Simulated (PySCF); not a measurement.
Dipole response of Db⁹⁰⁺ (dubnium, charge +90)

[Ne] 3s2 3p3, high-spin 4S determinant. Calculation: PySCF 2.14, in an uncontracted even-tempered set (16 s from 37 bohr⁻², ratio 2.5; 13 p from 48 bohr⁻², ratio 2.5; 4 d from 180 bohr⁻², ratio 2.7; 4 f from 270 bohr⁻², ratio 2.7); the spin-free X2C one-electron Hamiltonian (Gaussian nucleus). Coupled (time-dependent) response in atomic units; α is the mean over directions.

| method | mean α (bohr³) | C₆ (like pair) | S(−4) |
| --- | --- | --- | --- |
| UHF | 0.0002493 | 4.030e-06 | 4.359e-08 |
| PBE0 | 0.0002483 | 4.008e-06 | 4.316e-08 |

S(−4) is the Cauchy moment in α(ω) = α(0) + S(−4) ω² + …

α(iu) at UHF:

| u (hartree) | α(iu) (bohr³) |
| --- | --- |
| 0 | 0.0002493 |
| 9.00 | 0.0002458 |
| 18.0 | 0.0002360 |
| 36.0 | 0.0002042 |
| 54.0 | 0.0001681 |
| 72.0 | 0.0001365 |
| 90.0 | 0.0001115 |
| 135 | 7.255e-05 |
| 180 | 5.244e-05 |
| 270 | 3.363e-05 |
| 450 | 1.993e-05 |

For an ion, C₆ is the dispersion term alone; charge-induced terms of lower order in 1/R come first.

Spin-orbit coupling, which splits the p, d and f shells strongly at this Z, is absent. Spin-orbit coupling is strong in this species (close to jj coupling), so the high-spin LS determinant is a model state, not a physical level.
